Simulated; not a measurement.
Kinetic energies: the exact non-interacting value of the Kohn-Sham orbitals and orbital-free approximations, as 100 (|E| - |E exact|)/|E exact|, negative where the magnitude is too small. Species: Tm65+ [He] 2s2; K+ [Ar]. Calculated with a radial shooting solver on a logarithmic mesh with Libxc functionals: non-relativistic Kohn-Sham, PBE, spin-polarised, spherical densities, point nucleus. Every spin shell is full or empty, so the densities are truly spherical. Functionals are evaluated on that one density, not self-consistently.

| functional | Tm65+ | K+ |
|---|---|---|
| exact (hartree) | 5843.16 | 598.913 |
| Thomas-Fermi | -11.31 | -6.98 |
| von Weizsacker | -13.87 | -42.46 |
| TF + vW | +74.81 | +50.56 |
| TF + vW/5 | +5.91 | +4.52 |
| APBEK | -1.64 | +0.25 |
| revAPBEK | -0.91 | +0.57 |
| Pearson | -5.61 | -1.40 |
| LKT | +47.55 | +28.54 |
| PG1 | +40.53 | +22.97 |
| Ernzerhof | +0.16 | -0.04 |

Cost: of two timed runs behind this, the shorter took 0.12 s of wall time and the longer 0.2 s, on one thread (processor not recorded).
